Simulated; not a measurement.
Program: an electronic-structure code. Geometries: PBE0-D4/def2-TZVP. ΔE: electronic, gas phase. CCSD(T)/CBS adds triple-zeta CCSD(T) − MP2 to the extrapolated MP2 energy (def2 sets, frozen cores). This one scheme is used for every species. Functionals use def2-TZVPP. For Br outer-core shells are correlated without core-valence functions, which leaves a few kJ/mol of doubt a bond. Scalar relativity is left out up to krypton. Each species was taken in one conformer, which may not be the lowest.

`COBBr` + H₂O → `COBO` + HBr  (formal hydrolysis of a B–Br bond)

```json
{"species": "`COBBr`", "BHLYP energy (Eh)": "-2714.78751"}
{"species": "H₂O", "BHLYP energy (Eh)": "-76.42312"}
{"species": "`COBO`", "BHLYP energy (Eh)": "-216.48504"}
{"species": "HBr", "BHLYP energy (Eh)": "-2574.74867"}
```

Task: Work out ΔE.

Result: ΔE = (-216.48504) + (-2574.74867) − (-2714.78751) − (-76.42312) = -0.02308 Eh = -60.6 kJ/mol. CCSD(T)/CBS gives -45.6 kJ/mol.

Largest T1 diagnostic among the species: 0.013.

At CCSD(T), def2-SVP lies −28.2 kJ/mol from the extrapolated value and def2-TZVPP −5.2 kJ/mol. Leaving LDA and LC-ωPBE aside and taking each functional with its dispersion term where it has one, the values, not all of them listed here, spread over 15.4 kJ/mol, from CAM-B3LYP-D4 to revPBE-D4. LDA lies −8.7 kJ/mol from PBE without D4. The D4 term adds +3.1 kJ/mol with B3LYP and +1.6 kJ/mol with PBE0; it sums over pairs of atoms, weighted by their polarisabilities, and B3LYP, whose exchange is more repulsive, gets the larger term.

B3LYP here is the variant with VWN-RPA as its local correlation; programs differ in this.

Wall times of runs on species here (2 to 9 atoms): LC-wPBE/def2-TZVPP single point, 0.55 s; PBE-D4/def2-TZVPP single point (4 runs), 0.25 to 1.9 s each; CAM-B3LYP-D4/def2-TZVPP single point (4 runs), 0.25 to 2.2 s each; B3LYP-D4/def2-TZVPP single point (4 runs), 0.25 to 2.6 s each; PBE0-D4/def2-TZVP relaxation (4 runs), 0.8 to 14 s each; PBE0-D4/def2-TZVP vibrational analysis (4 runs), 0.8 to 74 s each. They ran on 2 threads of AMD EPYC 7R13 (where recorded). Some hosts were shared with other jobs. The program was a development build.
